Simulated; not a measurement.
Reactions of CH5SSb, SMILES `[CH3][SbH][SH]`.

Isolated molecules relaxed with PBE0-D4/def2-TZVP; ΔE leaves out vibrations. CBS: MP2 limit from def2 TZ/QZ plus the TZ coupled-cluster correction, frozen cores. This one scheme is used for every species. DFT in def2-TZVPP. Elements past krypton have def2 core potentials. For Sb outer-core shells are correlated without core-valence functions, which leaves a few kJ/mol of doubt a bond. One conformer a species, not always the lowest.

```
                                                          reaction  PBE-D4 (eV)  CCSD/CBS(def2) (eV)
           `[CH3][SbH][SH]` + `C[SiH3]` → `C[SiH2][SbH][SH]` + CH₄        -0.71                -0.60
                                 `[CH3][SbH][SH]` → `S[CH2][SbH2]`         1.14                 1.16
                        `[CH3][SbH][SH]` + H₂ → `[SH][SbH2]` + CH₄        -0.45                -0.47
                  `[CH3][SbH][SH]` + NH₃ → `[CH3][SbH][NH2]` + H₂S         0.73                 0.68
`[CH3][SbH][SH]` + `OB(F)O[SiH3]` → `COB(F)O[SiH3]` + `[SH][SbH2]`         0.77                 0.83
```

Question: Give the CCSD(T)/CBS values in the same order. (Estimate.)

Answer: Computed: -0.62, 1.15, -0.42, 0.69, 0.85 eV.

Largest T1 diagnostic: 0.013, for `[SH][SbH2]`.

Wall times of runs on species here (2 to 12 atoms): PBE-D4/def2-TZVPP single point (12 runs), 0.1 to 5.5 s each; PBE0-D4/def2-TZVP vibrational analysis (12 runs), 0.15 s to 4.2 min each. They ran on 2 to 4 threads of various AMD EPYC, Arm Neoverse and Intel Xeon processors (where recorded). Some hosts were shared with other jobs. The program was a development build.
